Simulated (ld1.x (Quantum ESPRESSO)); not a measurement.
**PBE PAW dataset for aluminium, scalar-relativistic all-electron reference.**

aluminium, PAW, made with ld1.x (Quantum ESPRESSO) 7.5 (PBE, scalar-relativistic). Core [Ne], reference 3s2 3p1. Waves: 3s (bound): rcut 1.10, rcutus 1.55 bohr; 3s channel at 0.65 Ry: rcut 1.10, rcutus 1.55 bohr; 3p (bound): rcut 1.75, rcutus 1.90 bohr; 3p channel at 0.1 Ry: rcut 1.75, rcutus 1.90 bohr; 3d channel at 0.4 Ry: rcut 1.35, rcutus 1.65 bohr. Local part: all-electron potential smoothed inside 1.20 bohr (lloc = -1). Core correction: Bessel-smoothed model core inside 1.50 bohr. Augmentation charge: PSQ, radius 0.85 bohr.

All-electron outer shells of the reference configuration (PBE, scalar-relativistic, ld1.x):

```json
{"shell": "2s", "level (eV)": "-108.17", "outermost node (bohr)": "0.16", "outermost maximum (bohr)": "0.50"}
{"shell": "2p", "level (eV)": "-69.64", "outermost node (bohr)": "–", "outermost maximum (bohr)": "0.43"}
{"shell": "3s", "level (eV)": "-7.75", "outermost node (bohr)": "0.80", "outermost maximum (bohr)": "2.09"}
{"shell": "3p", "level (eV)": "-2.71", "outermost node (bohr)": "0.82", "outermost maximum (bohr)": "2.64"}
```

Is a potential produced?

No. ld1.x (Quantum ESPRESSO) 7.5 stopped with "new_paw_hamiltonian: negative rho": the spherical valence density built from the smooth waves and the augmentation charge turned negative at some radius.

Time and hardware: the calculation behind this lasted 0.1 s of wall time on one thread (processor not recorded).
